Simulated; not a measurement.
Reactions of `CCCCCC(C)(C)C`.

Isolated molecules relaxed with PBE0-D4/def2-TZVP; ΔE leaves out vibrations. CCSD(T)/CBS is the MP2 limit (def2-TZVPP, def2-QZVPP) plus CCSD(T) − MP2 in def2-TZVPP, frozen cores. This one scheme is used for every species. DFT in def2-TZVPP. Triplets are unrestricted, without spin–orbit coupling. def2 core potentials past Kr. For In, Nb outer-core shells are correlated without core-valence functions, which leaves a few kJ/mol of doubt a bond. Each species was taken in one conformer, which may not be the lowest.

```tsv
reaction	CCSD(T)/CBS(def2) (eV)
`CCCCCC(C)(C)C` + `NC(N)O` → `COC(N)N` + `CCCCCC(C)C`	?
`CCCCCC(C)(C)C` + `CCCS` → `CCCSCC` + `CCCC(C)(C)C`	-0.01
`CCCCCC(C)(C)C` + H₂ → `CCCCC(C)(C)C` + CH₄	-0.73
`CCCCCC(C)(C)C` + `[CH3][Nb](=[NH])([F])[Cl]` → `CC(C)(C)[N]=[Nb]([CH3])([F])[Cl]` + `CCCCC`	?
`CCCCCC(C)(C)C` → `CCCCC(C)(C)C` + `[CH2]` (triplet)	4.48
`CCCCCC(C)(C)C` + CH₄ → `CCCC(C)(C)C` + `CCC`	0.07
`CCCCCC(C)(C)C` → `CCCCCC(C)C` + `[CH2]` (triplet)	?
`CCCCCC(C)(C)C` + `[NH2][In]([OH])[SH]` → `C[O][In]([NH2])[SH]` + `CCCCCC(C)C`	0.69
`CCCCCC(C)(C)C` + H₂ → `CCCC(C)(C)C` + `CC`	-0.63
`CCCCCC(C)(C)C` + H₂ → `CC(C)(C)C` + `CCCC`	-0.68
```

**Question.** Fill in the missing values. (An estimate is asked.)

**Answer.** The calculation gave: `CCCCCC(C)(C)C` + `NC(N)O` → `COC(N)N` + `CCCCCC(C)C`: +0.48 eV; `CCCCCC(C)(C)C` + `[CH3][Nb](=[NH])([F])[Cl]` → `CC(C)(C)[N]=[Nb]([CH3])([F])[Cl]` + `CCCCC`: -0.23 eV; `CCCCCC(C)(C)C` → `CCCCCC(C)C` + `[CH2]` (triplet): +4.57 eV.

Largest T1 diagnostic: 0.020, for `[CH3][Nb](=[NH])([F])[Cl]`.

Wall times of runs on species here (2 to 29 atoms): PBE0-D4/def2-TZVPP single point (20 runs), 0.05 to 15 s each on 2 to 6 threads, plus one NVIDIA H100 GPU for 8 of the runs; PBE0-D4/def2-TZVP vibrational analysis (10 runs), 0.15 s to 6.7 min each on 2 to 4 threads. They ran on various AMD EPYC and Intel Xeon processors (where recorded). Some hosts and some GPUs were shared, so the times are rough. The program was a development build.
